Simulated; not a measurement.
Values are calculated unless marked as measured or tabulated.
Ir2+, configuration [Xe] 4f14 5d7.

Code: a radial shooting solver on a logarithmic mesh with Libxc functionals. Model: Dirac Kohn-Sham, XLYP, spin-unpolarised, spherical densities, point nucleus; open shells are shared between the two j in proportion to 2j + 1.

Energy parts (eV):
part                       energy
total                  -485968.90
kinetic                 554025.74
electron-nucleus      -1218513.78
Hartree                 188055.56
exchange-correlation     -9536.41

Orbitals (lengths in bohr, moments of r in powers of bohr; <r^-3> diverges for s and p1/2; r(max) is where P^2 peaks):
| orbital | occ. | eigenvalue (eV) | <r^4> | r(max) | <r^-3> | <r> | small-component weight |
|---|---|---|---|---|---|---|---|
| 1s1/2 | 2 | -76051.29 | 4.806e-07 | 0.01081 | - | 0.01743 | 8.51e-02 |
| 2s1/2 | 2 | -13308.29 | 0.00007076 | 0.06248 | - | 0.07294 | 1.94e-02 |
| 2p1/2 | 2 | -12747.87 | 0.00004230 | 0.04619 | - | 0.06016 | 1.95e-02 |
| 2p3/2 | 4 | -11119.40 | 0.00006391 | 0.05335 | 18750 | 0.06848 | 1.74e-02 |
| 3s1/2 | 2 | -3125.740 | 0.002590 | 0.1759 | - | 0.1899 | 6.44e-03 |
| 3p1/2 | 2 | -2874.986 | 0.002270 | 0.1644 | - | 0.1801 | 6.39e-03 |
| 3p3/2 | 4 | -2518.431 | 0.003078 | 0.1790 | 4313 | 0.1954 | 5.79e-03 |
| 3d3/2 | 4 | -2100.286 | 0.002061 | 0.1397 | 750.4 | 0.1705 | 5.68e-03 |
| 3d5/2 | 6 | -2023.248 | 0.002259 | 0.1437 | 628.8 | 0.1751 | 5.52e-03 |
| 4s1/2 | 2 | -680.4520 | 0.05932 | 0.3976 | - | 0.4231 | 2.16e-03 |
| 4p1/2 | 2 | -574.7154 | 0.06396 | 0.3964 | - | 0.4266 | 2.07e-03 |
| 4p3/2 | 4 | -490.3534 | 0.08638 | 0.4268 | 1022 | 0.4604 | 1.84e-03 |
| 4d3/2 | 4 | -317.1958 | 0.1063 | 0.4210 | 158.0 | 0.4719 | 1.64e-03 |
| 4d5/2 | 6 | -301.5416 | 0.1167 | 0.4305 | 129.5 | 0.4832 | 1.58e-03 |
| 5s1/2 | 2 | -115.4152 | 1.687 | 0.8912 | - | 0.9784 | 5.20e-04 |
| 5p1/2 | 2 | -82.2185 | 2.484 | 0.9468 | - | 1.064 | 4.39e-04 |
| 4f5/2 | 6 | -81.3278 | 0.2572 | 0.3926 | 25.73 | 0.5315 | 1.19e-03 |
| 4f7/2 | 8 | -78.2078 | 0.2738 | 0.3973 | 24.48 | 0.5392 | 1.17e-03 |
| 5p3/2 | 4 | -68.5965 | 3.573 | 1.028 | 161.9 | 1.163 | 3.73e-04 |
| 5d3/2 | 2.8 | -25.1340 | 16.12 | 1.272 | 13.69 | 1.600 | 1.99e-04 |
| 5d5/2 | 4.2 | -23.8220 | 18.63 | 1.312 | 10.85 | 1.656 | 1.85e-04 |

The highest occupied level is 5d5/2 at -23.822 eV. For comparison, the ionisation energy in NIST's Atomic Spectra Database is 28 eV (theoretical). In exact Kohn-Sham theory the highest level is minus the ionisation energy, but local and semilocal functionals leave it too shallow, through self-interaction and a potential that decays too fast; potentials with the right tail come closer. The density falls to 0.001 e/bohr^3 at r = 3.64 bohr.

Beside tabulated values, note that spin-unpolarised runs miss the spin-polarisation part of the exchange energy of open shells.

Run time: the calculation behind this took 0.17 s (wall time) on one thread (processor not recorded).
